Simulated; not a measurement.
One composition, many first guesses: WH5. Multiplicity 2 throughout.

The numbers are results of CCSD(T)/def2-TZVP with def2 ECPs, unrestricted, no frozen orbitals as run, not measurements.

```csv
,start,first stationary point,final structure,point group,ΔE (kcal/mol)
A,trigonal bipyramidal,minimum,"same bonds, five-coordinate with largest angles of 124° and 122°",C2v,0.0
B,pentagonal planar,"saddle of order 3 (D5h; pentagonal planar; against the end: H–W 1.76 against 1.68 Å; sorted bond angles differing by up to 24°, perhaps another electronic state)","same bonds, five-coordinate with largest angles of 120° and 120°; against A: sorted bond angles differing by up to 39°",C5v,11.4
C,square pyramidal,saddle of order 2 (C4v; five-coordinate with largest angles of 123° and 123°; against the end: sorted bond angles differing by up to 27°),"same bonds, five-coordinate with largest angles of 124° and 122°",C2v,0.0
```

A symmetric start tends to keep its symmetry and may stop on a saddle point; such points were followed down their imaginary modes. ΔE is the electronic energy of the final structure above the lowest one found. Bonds are judged by distance (1.2 times the sum of covalent radii, 1.32 for bridging hydrogen, 1.5 where pieces are held stiffly; atoms across a flat four-ring of two O, N, S or halogen bridges, and doubly bridged s-block atoms, are not joined). An optimiser finds the nearest stationary point, so a lower structure may exist.
Frozen orbitals beyond the core potentials: 0. Spin–orbit coupling is left out, which matters for heavy atoms. The multiplicity was held at 2; other spin states were not compared, and one may lie lower.
